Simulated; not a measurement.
PBE against CCSD(T) for ZnF. Each level is taken at its own relaxed geometries (where no basis is named, def2-TZVP; correlated levels with the program's default frozen cores; DFT functionals carry a dispersion term only where D3 is named; B3LYP without a tag has the VWN-RPA local term).

The structure compared is the lowest at CCSD(T) among those that both levels reach and that pass the checks made (modes over 15 cm⁻¹, clear bonding, no singlet with degenerate open orbitals and, where defined, T1 under 0.022 for singlets or 0.03 for open shells and <S²> within 0.1 of the pure value). Its geometry at PBE:

```xyz
2

Zn    -0.4226    -0.4486    -0.6621
F      0.4226     0.4486     0.6621
```
Charge 0, spin multiplicity 2.

```
quantity                            B3LYP/6-31G*    PBE  r2SCAN  B3LYP (VWN5)   PBE0  CCSD(T)
----------------------------------  ------------  -----  ------  ------------  -----  -------
mean F–Zn bond of the doublet (Å)          1.740  1.809   1.782         1.804  1.788      ___
highest mode of the doublet (cm⁻¹)           671    560     603           576    597      ___
```

Estimate the withheld CCSD(T) values from the levels shown.


- mean F–Zn bond of the doublet (Å), CCSD(T): 1.784
- highest mode of the doublet (cm⁻¹), CCSD(T): 608

PBE − CCSD(T): mean F–Zn bond of the doublet (Å) +0.025; highest mode of the doublet (cm⁻¹) -48.

Open shells are unrestricted. CCSD(T) started from a stationary point reached with PBE0/def2-TZVP. Multiplicity 4 is left out (unconverged or unlike at the two levels, or too high above the lowest end found). The multiplicity alone is fixed; the levels may sit in different spatial states. 

CCSD(T) is a level with limits of its own, so these are differences from it and not errors. Atoms up to krypton are treated without relativity. Differences are taken before rounding.
Like structures have the same bonds, angles within 12° and torsions within 30°; open shells and d-metal species must also agree within 0.045 Å and 12 % in the top mode, and such a diatomic may not be both longer by over 0.015 Å and stiffer by over 3 % at one level, to screen out the grossest mismatches of electronic state.
CCSD(T): Frozen core orbitals: 6, fewer than the noble-gas cores hold.
Bonds are judged by distance (1.2 times the sum of covalent radii, 1.32 for bridging hydrogen, 1.5 where pieces are held stiffly; atoms across a flat four-ring of two O, N, S or halogen bridges, and doubly bridged s-block atoms, are not joined).
